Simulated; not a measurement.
Values are calculated unless marked as measured or tabulated.
Neutral moscovium, configuration [Rn] 5f14 6d10 7s2 7p3 (a chosen configuration; the ground configuration is not known). Level of theory: Dirac Kohn-Sham, Wu-Cohen GGA, spin-unpolarised, spherical densities, finite nucleus; open shells are shared between the two j in proportion to 2j + 1; Fermi nuclear charge, rms radius 6.1 fm (estimated from 0.836 A^(1/3) + 0.57 fm) (a radial shooting solver on a logarithmic mesh with Libxc functionals).

Spin-orbit splittings of the eigenvalues, e(l+1/2) - e(l-1/2), with zeta = 2 splitting/(2l+1) and mean radii in bohr:

shell  occ.  splitting (eV)  zeta (eV)  <r> j=l-1/2  <r> j=l+1/2
2p        6           12650       8432      0.02928      0.04324
3p        6            3072       2048      0.09357       0.1185
3d       10           505.9      202.4       0.1008       0.1074
4p        6           883.1      588.7       0.2133       0.2584
4d       10           138.2      55.26       0.2494       0.2611
4f       14           41.01      11.72       0.2401       0.2455
5p        6           257.9      172.0       0.4352       0.5223
5d       10           35.78      14.31       0.5488       0.5740
5f       14           7.939      2.268       0.6502       0.6655
6p        6           57.49      38.32       0.9146        1.137
6d       10           4.932      1.973        1.420        1.523
7p        3           5.250      3.500        2.501        3.589

Timing: the run behind this needed 0.24 s on one thread (processor not recorded).
